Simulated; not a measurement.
The numbers below are computed, except where a source is named.
Neutral oxygen, configuration [He] 2s2 2p2 3d2 (not the ground configuration).

Level of theory: Dirac Kohn-Sham, PBE, spin-unpolarised, spherical densities, finite nucleus; open shells fill j = l - 1/2 first; Fermi nuclear charge, rms radius 2.6991 fm (a radial shooting solver on a logarithmic mesh with Libxc functionals).

Energy parts (eV):
part                     energy
total                 -1999.988
kinetic                1998.673
electron-nucleus      -4595.539
Hartree                 800.106
exchange-correlation   -203.229

Orbitals (lengths in bohr, moments of r in powers of bohr; <r^-3> diverges for s and p1/2; r(90%) holds 90 % of the orbital's charge):
orbital  occ.  eigenvalue (eV)  r(90%)   <r^-3>     <r>   <1/r>
1s1/2       2        -547.0750   0.357        -  0.1993   7.640
2s1/2       2         -47.6789    1.62        -   1.031   1.410
2p1/2       2         -32.6241    1.68        -   1.006   1.306
2p3/2       0         -32.5716    1.68    7.166   1.007   1.304
3s1/2       0          -6.1774    5.47        -   3.630  0.3756
3p1/2       0          -3.7255    6.64        -   4.349  0.3073
3p3/2       0          -3.7217    6.64   0.5326   4.352  0.3070
3d3/2       2          -1.1358    9.70  0.01960   6.173  0.1997
3d5/2       0          -1.1357    9.70  0.01959   6.173  0.1997

The highest occupied level is 3d3/2 at -1.136 eV. The configuration is held as typed, so some empty levels lie below it. Summed over all electrons, <r^2> = 95.69 bohr^2, which gives a Langevin (diamagnetic) susceptibility term of -75.8 x 10^-6 cm^3/mol. The density falls to 0.001 e/bohr^3 at r = 5.10 bohr.

Cost: the run behind this needed 0.06 s of wall time on one thread (processor not recorded).
